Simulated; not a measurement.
Values are calculated unless marked as measured or tabulated.
All-electron atom: neutral darmstadtium in [Rn] 5f14 6d9 7s1 (a chosen configuration; the ground configuration is not known). Code: a radial shooting solver on a logarithmic mesh with Libxc functionals. Model: Dirac Kohn-Sham, exchange-only LDA, spin-unpolarised, spherical densities, point nucleus; open shells fill j = l - 1/2 first.

Unscreened Slater integrals over Kohn-Sham orbitals (eV). Large and small components are both included. Empty in this configuration: 7p1/2.

integral           value
F0(6d5/2,6d5/2)   12.056
F2(6d5/2,6d5/2)   6.1569
F4(6d5/2,6d5/2)   4.0352
F0(6d5/2,6d3/2)   12.658
F2(6d5/2,6d3/2)   6.4756
G2(6d5/2,6d3/2)   6.4346
G4(6d5/2,6d3/2)   4.2370
F0(6d5/2,7s1/2)   10.215
G2(6d5/2,7s1/2)   3.9848
F0(6d5/2,6p3/2)   14.360
F2(6d5/2,6p3/2)   6.7456
G1(6d5/2,6p3/2)   7.5535
G3(6d5/2,6p3/2)   4.7043
F0(6d5/2,7p1/2)   8.0057
G3(6d5/2,7p1/2)   1.7997
F0(6d3/2,6d3/2)   13.354
F2(6d3/2,6d3/2)   6.9186
F0(6d3/2,7s1/2)   10.542
G2(6d3/2,7s1/2)   3.5786
F0(6d3/2,6p3/2)   15.398
F2(6d3/2,6p3/2)   7.6243
G1(6d3/2,6p3/2)   9.0514
G3(6d3/2,6p3/2)   5.6340
F0(6d3/2,7p1/2)   8.1612
G1(6d3/2,7p1/2)   2.2348
F0(7s1/2,7s1/2)   9.2208
F0(7s1/2,6p3/2)   11.319
G1(7s1/2,6p3/2)   1.5699
F0(7s1/2,7p1/2)   7.5472
G1(7s1/2,7p1/2)   4.5558
F0(6p3/2,6p3/2)   18.837
F2(6p3/2,6p3/2)   10.292
F0(6p3/2,7p1/2)   8.4983
G2(6p3/2,7p1/2)  0.49811
F0(7p1/2,7p1/2)   6.5423

The calculation behind this took 0.34 s of wall time on one thread (processor not recorded).
